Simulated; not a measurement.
Program: an electronic-structure code.

input.yaml

```yaml
crystal:
  periodic: [false, false, false]
  atoms:
    - { symbol: Ta, position_ang: [-0.312538, 0.079632, 0.155488] }
    - { symbol: O, position_ang: [1.297347, -1.272765, 0.211171] }
    - { symbol: H, position_ang: [1.955846, -1.395856, 0.9228] }
    - { symbol: Cl, position_ang: [1.040736, 1.320674, 1.563995] }
    - { symbol: O, position_ang: [0.006316, 0.012771, -1.607151] }
    - { symbol: H, position_ang: [0.813696, -0.60049, -2.175058] }
    - { symbol: F, position_ang: [-1.601628, 1.423949, 0.154258] }
    - { symbol: Cl, position_ang: [-1.705573, -1.572516, 0.900087] }
    - { symbol: Cl, position_ang: [2.018044, -1.618365, -2.436024] }
    - { symbol: H, position_ang: [1.717354, -1.555934, -0.770166] }
basis:
  gaussian: { orbitals: def2-SVP }
hamiltonian:
  xc: lda
neb:
  order_check: false
  images: 5
  f_tol: 0.5
  max_iterations: 8
  final_atoms:
    - { symbol: Ta, position_ang: [-0.17549954, -0.65479448, -0.10341175] }
    - { symbol: O, position_ang: [2.00366889, -0.05479339, -0.40614213] }
    - { symbol: H, position_ang: [2.28012083, 0.15567327, 0.5198459] }
    - { symbol: Cl, position_ang: [0.66254502, -0.66191051, 2.11565889] }
    - { symbol: O, position_ang: [-0.26016052, -0.3605382, -1.9474093] }
    - { symbol: H, position_ang: [0.03297834, 0.20612347, -2.68359297] }
    - { symbol: F, position_ang: [-0.30121768, 1.20500384, 0.14585213] }
    - { symbol: Cl, position_ang: [-2.30050357, -1.33674544, 0.33109334] }
    - { symbol: Cl, position_ang: [0.8683823, -2.7468411, -0.45062043] }
    - { symbol: H, position_ang: [2.41928593, -0.93007746, -0.60187369] }
  initial_path:
    images:
      - { positions_ang: [[-0.312538, 0.079632, 0.155488], [1.297347, -1.272765, 0.211171], [1.955846, -1.395856, 0.9228], [1.040736, 1.320674, 1.563995], [0.006316, 0.012771, -1.607151], [0.813696, -0.60049, -2.175058], [-1.601628, 1.423949, 0.154258], [-1.705573, -1.572516, 0.900087], [2.018044, -1.618365, -2.436024], [1.717354, -1.555934, -0.770166]] }
      - { positions_ang: [[-0.1861482, 0.07899943, 0.09139943], [1.66786146, -0.93628199, 0.1685319], [2.17977605, -1.20266146, 0.91505183], [0.67703549, 0.92786929, 1.85253197], [0.05831503, 0.01683547, -1.75604073], [0.35861204, -0.59863649, -2.25305878], [-1.28265013, 1.57264202, 0.06370179], [-1.62508229, -1.66852552, 0.58049759], [1.56515047, -1.86056649, -2.03794131], [1.81673009, -1.50857425, -0.70527369]] }
      - { positions_ang: [[-0.0597584, 0.07836687, 0.02731085], [2.03837592, -0.59979898, 0.1258928], [2.40370609, -1.00946692, 0.90730367], [0.31333499, 0.53506457, 2.14106893], [0.11031406, 0.02089994, -1.90493046], [-0.09647192, -0.59678299, -2.33105956], [-0.96367227, 1.72133504, -0.02685442], [-1.54459158, -1.76453504, 0.26090819], [1.11225694, -2.10276799, -1.63985863], [1.91610617, -1.4612145, -0.64038138]] }
      - { positions_ang: [[0.0666314, 0.0777343, -0.03677772], [2.40889039, -0.26331597, 0.0832537], [2.62763614, -0.81627239, 0.8995555], [-0.05036552, 0.14225986, 2.4296059], [0.16231309, 0.02496441, -2.0538202], [-0.55155588, -0.59492948, -2.40906034], [-0.6446944, 1.87002806, -0.11741063], [-1.46410087, -1.86054456, -0.05868122], [0.65936341, -2.34496948, -1.24177594], [2.01548226, -1.41385475, -0.57548907]] }
      - { positions_ang: [[-0.01407891, -0.16644196, -0.05898906], [2.27381655, -0.19380844, -0.07987824], [2.5117977, -0.4922905, 0.77298564], [0.18727133, -0.12579693, 2.3249569], [0.02148855, -0.10353646, -2.0183499], [-0.35671114, -0.32791183, -2.50057121], [-0.53020216, 1.64835332, -0.02965637], [-1.74290177, -1.68594485, 0.07124364], [0.72903637, -2.47892669, -0.97805744], [2.15008348, -1.25259565, -0.58428394]] }
      - { positions_ang: [[-0.09478923, -0.41061822, -0.08120041], [2.13874272, -0.12430091, -0.24301018], [2.39595927, -0.16830861, 0.64641577], [0.42490817, -0.39385372, 2.22030789], [-0.11933598, -0.23203733, -1.9828796], [-0.1618664, -0.06089418, -2.59208209], [-0.41570992, 1.42667858, 0.05809788], [-2.02170267, -1.51134515, 0.20116849], [0.79870934, -2.6128839, -0.71433893], [2.28468471, -1.09133655, -0.59307882]] }
      - { positions_ang: [[-0.17549954, -0.65479448, -0.10341175], [2.00366889, -0.05479339, -0.40614213], [2.28012083, 0.15567327, 0.5198459], [0.66254502, -0.66191051, 2.11565889], [-0.26016052, -0.3605382, -1.9474093], [0.03297834, 0.20612347, -2.68359297], [-0.30121768, 1.20500384, 0.14585213], [-2.30050357, -1.33674544, 0.33109334], [0.8683823, -2.7468411, -0.45062043], [2.41928593, -0.93007746, -0.60187369]] }
  n_images: 5
```

Run as:

```bash
$ dft run input.yaml --threads 4 --pin off --max-ram 5120MiB --backend cpu --events-out ev --progress --plain --runs-dir out
```

What does the program answer?

The input was rejected before any iteration.

```
Error: YAML parse error: error: line 43 column 3: unknown field `n_images`, expected one of images, spring, climbing, order_check, relax_end_points, f_tol, exx_force_gate, max_iterations, max_displacement, density_extrapolation, optimiser, initial_path, freeze_fraction, magnetization_jump, magnetization_bend, levels_near_fermi, parallel_images, constraints, final_atoms
  --> <input>:43:3
   |
41 |       - { positions_ang: [[-0.09478923, -0.41061822, -0.08120041], …
42 |       - { positions_ang: [[-0.17549954, -0.65479448, -0.10341175], …
43 |   n_images: 5
   |   ^ unknown field `n_images`, expected one of images, spring, climbing, order_check, relax_end_points, f_tol, exx_force_gate, max_iterations, max_displacement, density_extrapolation, optimiser, initial_path, freeze_fraction, magnetization_jump, magnetization_bend, levels_near_fermi, parallel_images, constraints, final_atoms
```

Cost: the LDA/def2-SVP path search behind this (10 atoms in its input) lasted 0.02 s of wall time on 4 threads of Arm Neoverse V1. The host was shared, so the time is rough. The program was a development build.
